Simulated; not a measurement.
Values are calculated unless marked as measured or tabulated.
Removal energies from the astatine ion At8+, [Xe] 4f14 5d9, by Delta-SCF beside the eigenvalue of the level emptied. Level of theory: scalar-relativistic Kohn-Sham, LDA (Slater exchange, Perdew-Wang correlation), spin-polarised, spherical densities, finite nucleus; Fermi nuclear charge, rms radius of each element as measured or else 0.836 A^(1/3) + 0.57 fm (a radial shooting solver on a logarithmic mesh with Libxc functionals). Open shells are filled with parallel spins first.

removed from,final configuration,Delta-SCF (eV),-eigenvalue (eV)
5d,[Xe] 4f14 5d8,152.59,142.77
5p,[Kr] 4d10 4f14 5s2 5p5 5d9,233.75,222.64
5s,[Kr] 4d10 4f14 5s1 5p6 5d9,305.35,293.30
4f,[Xe] 4f13 5d9,323.11,303.95

Time and hardware: 5 timed runs behind this took 0.2 to 0.24 s of wall time each (median 0.21 s), on one thread (processor not recorded).
